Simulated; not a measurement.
The numbers below are computed, except where a source is named.
Correlation energies from several functionals, in hartree. Species: Te+ [Kr] 4d10 5s2 5p3; Cu [Ar] 3d10 4s1; Mg2+ [Ne]; As3+ [Ar] 3d10 4s2; Ga3+ [Ar] 3d10. Code: a radial shooting solver on a logarithmic mesh with Libxc functionals. Model: non-relativistic Kohn-Sham, exchange-only B88, spin-polarised, spherical densities, point nucleus. Every spin shell is full or empty, so the densities are truly spherical. Functionals are evaluated on that one density, not self-consistently.

PW92: Te+ -4.8945; Cu -2.5412; Mg2+ -0.81735; As3+ -2.8160; Ga3+ -2.6239
VWN5: Te+ -4.9163; Cu -2.5534; Mg2+ -0.82153; As3+ -2.8293; Ga3+ -2.6365
Wigner: Te+ -2.6600; Cu -1.5119; Mg2+ -0.52797; As3+ -1.6099; Ga3+ -1.5077
Chachiyo: Te+ -4.8296; Cu -2.5012; Mg2+ -0.80201; As3+ -2.7760; Ga3+ -2.5856
PBEsol: Te+ -3.0923; Cu -1.5364; Mg2+ -0.43965; As3+ -1.6912; Ga3+ -1.5822
LYP: Te+ -2.5805; Cu -1.3676; Mg2+ -0.41154; As3+ -1.4964; Ga3+ -1.3896
P86: Te+ -3.0994; Cu -1.5224; Mg2+ -0.41740; As3+ -1.6803; Ga3+ -1.5673
AM05: Te+ -4.5644; Cu -2.3380; Mg2+ -0.73677; As3+ -2.5982; Ga3+ -2.4214
OP (B88): Te+ -2.5012; Cu -1.3164; Mg2+ -0.41197; As3+ -1.4456; Ga3+ -1.3560
TPSS: Te+ -2.7330; Cu -1.3413; Mg2+ -0.37665; As3+ -1.4797; Ga3+ -1.3877
revTPSS: Te+ -2.7657; Cu -1.3642; Mg2+ -0.38628; As3+ -1.5010; Ga3+ -1.4068
SCAN: Te+ -2.7296; Cu -1.3630; Mg2+ -0.36458; As3+ -1.4886; Ga3+ -1.3836
r2SCAN: Te+ -2.7467; Cu -1.3705; Mg2+ -0.36755; As3+ -1.4993; Ga3+ -1.3914
B95: Te+ -3.3340; Cu -1.5965; Mg2+ -0.43432; As3+ -1.7972; Ga3+ -1.6698
Tao-Mo: Te+ -2.6398; Cu -1.2751; Mg2+ -0.33713; As3+ -1.4113; Ga3+ -1.3223

Cost: 5 timed runs behind this took 0.14 to 0.31 s of wall time each (median 0.24 s), on one thread (processor not recorded).
